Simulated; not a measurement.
The input (input.yaml):

```yaml
crystal:
  periodic: [false, false, false]
  atoms:
    - { symbol: Al, position_ang: [0.0, 0.0, 0.0] }
    - { symbol: H, position_ang: [0.0, 0.0, 1.81] }
    - { symbol: F, position_ang: [1.4635, 0.0, -0.845] }
    - { symbol: O, position_ang: [-1.5415, 0.0, -0.89] }
    - { symbol: H, position_ang: [-2.0512, -0.8467, -0.6815] }
    - { symbol: Cl, position_ang: [0.0, 0.0, 3.48] }
magnetization:
  spin_polarized: true
  initial_magnetization: 1
basis:
  gaussian: { orbitals: def2-SVPD }
hamiltonian:
  xc: pbe0
  dispersion: d4
relax:
  f_tol: 0.15
  max_steps: 25
  restrain:
    - { distance: [1, 5], at: 2.57, k: 30.0 }
    - { distance: [0, 1], at: 1.56, k: 30.0 }
```

Run as:

```bash
$ dft run input.yaml --threads 4 --pin off --max-ram 5120MiB --backend cpu --events-out ev --progress --plain --runs-dir out
```

Hardware: 4 threads of Arm Neoverse V1, on a shared host.

Q: Roughly how long does this run take, and how much memory?

A: 21 s, with a peak of 0.34 GiB, for 6 ionic steps.
